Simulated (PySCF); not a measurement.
Predicted microwave data (PySCF, PBE0-D3(BJ)/def2-SVP geometry optimisation, gas phase) for one isomer of C4H5F3:

- Rotational constants: A = 3414, B = 2216, C = 1399 MHz
- Dipole components: |μa| = 1.12 D, |μb| = 0.85 D, |μc| = 1.04 D
- Inertial defect: -14.99 u·Å²
- κ: -0.19

Question: Which candidate fits, each taken in the one conformer that was computed?
A. `[CH3:1]/[C:2]([F:3])=[C:4](/[F:5])[CH2:6][F:7]` with C2–C4–C6–F7 35°
B. `[CH3:1][CH2:2][C:3]([F:4])=[C:5]([F:6])[F:7]` with C1–C2–C3–F4 58°
C. `[CH2:1]=[CH:2][CH2:3][C:4]([F:5])([F:6])[F:7]` with C1–C2–C3–C4 124°

Answer: A. It is C/C(F)=C(/F)CF, an asymmetric top, point group C1. The candidates at the same level (rigid rotor, commonest isotopes):

| SMILES | A (MHz) | B (MHz) | C (MHz) | μa (D) | μb (D) | μc (D) | Δ (u·Å²) | point group | rotor |
| --- | --- | --- | --- | --- | --- | --- | --- | --- | --- |
| C/C(F)=C(/F)CF | 3414 | 2216 | 1399 | 1.12 | 0.85 | 1.04 | -14.99 | C1 | asymmetric top |
| CCC(F)=C(F)F | 4238 | 1843 | 1381 | 1.40 | 1.10 | 0.26 | -27.65 | C1 | asymmetric top |
| C=CCC(F)(F)F | 5005 | 1656 | 1634 | 1.75 | 0.17 | 1.08 | -96.74 | C1 | near-prolate asymmetric top |

`CCC(F)=C(F)F` has A 24 % too high; `C=CCC(F)(F)F` has A 47 % too high. No structure here is proved a minimum.

Cost: 3 timed runs behind this (PBE0-D3(BJ)/def2-SVP geometry optimisation; inputs of 12 atoms) took 44 to 97 s of wall time each, on one thread of various Arm Neoverse and Intel Xeon processors. The hosts were shared with other jobs.
